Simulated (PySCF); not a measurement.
Compound: In(IMe)Cl3, C5H8Cl3InN2.
Geometry (PBE0-D3(BJ)/def2-SVP, Å), atoms numbered from 1 in this order:
```xyz
19
C5H8Cl3InN2 angstrom
In    -0.1658   -0.1232   -2.3861
C     -0.0036    0.0490   -0.1630
N     -0.1678    1.1016    0.6587
C     -0.4406    2.4600    0.2199
C     -0.0450    0.7076    1.9706
C      0.2111   -0.6305    1.9544
N      0.2352   -1.0079    0.6341
C      0.5017   -2.3477    0.1338
H     -1.4386    2.5259   -0.2321
H     -0.3764    3.1285    1.0861
H      0.2914    2.7647   -0.5378
H     -0.1469    1.4016    2.8001
H      0.3777   -1.3322    2.7667
H      1.3919   -2.3258   -0.5112
H      0.6734   -3.0192    0.9824
H     -0.3555   -2.6959   -0.4601
Cl     2.0059   -0.8079   -3.0441
Cl    -0.8396    2.0103   -3.1627
Cl    -1.7713   -1.8655   -2.6252
```

The calculation used TDDFT wB97X-D/def2-SVPD, vertical, gas phase, core orbitals frozen in the response, def2 core potentials past Kr in PySCF. Spin–orbit coupling is left out. Note that the optimisation stopped short of convergence; the values belong to its last geometry.

Ground-to-excited transition dipoles (e·a0, same axes as the geometry; the sign carries no meaning), for the states with f of 0.002 or more among the lowest 7:

```csv
state,E (eV),μx,μy,μz
S1,6.100,-0.145,-0.021,0.137
S2,6.167,-0.079,-0.132,-1.363
S3,6.196,-0.166,-0.052,-0.151
S4,6.315,-0.146,0.353,0.224
S5,6.340,-0.336,0.415,-0.269
S6,6.368,-0.325,-0.357,0.059
S7,6.391,-0.314,-0.204,0.179
```

Work out the oscillator strengths.

f = (2/3) ΔE |μ|² with ΔE in hartree (27.2114 eV).

| state | \|μ\|² (au) | \|μ\| (D) | f |
| --- | --- | --- | --- |
| S1 | 0.040 | 0.51 | 0.006 |
| S2 | 1.881 | 3.49 | 0.284 |
| S3 | 0.053 | 0.59 | 0.008 |
| S4 | 0.196 | 1.13 | 0.030 |
| S5 | 0.358 | 1.52 | 0.056 |
| S6 | 0.237 | 1.24 | 0.037 |
| S7 | 0.172 | 1.06 | 0.027 |

Which bond between heavy atoms lies closest to the direction of the S2 transition dipole?

In1–C2, at 1° from it; next C6–N7 at 11°.

What angle do the transition dipoles of S2 and S6 make?

|cos θ| = |μa·μb| / (|μa| |μb|) = 0.01, so θ ≈ 89° (taken between 0 and 90°, since the signs are arbitrary).

How is the summed strength of these states shared among x, y and z?

(2/3) Σ ΔE μα² gives 0.061 for x, 0.076 for y and 0.311 for z, 0.448 in all.

What peak molar absorption coefficient would the strongest computed level give as a lone Gaussian band 0.5 eV wide at half height?

ε(max) = 2.175×10⁸ f / FWHM, with the width in cm⁻¹. S2: 2.175×10⁸ × 0.2841 / 4033 ≈ 15000 L mol⁻¹ cm⁻¹.

Hardware: Arm Neoverse V1, one thread, shared host with 32 logical CPUs at a one-minute load of 15. Cost: 4.1 min (grids of density and orbitals included), 1.8 GiB resident at most.

One conformer stands for the species.
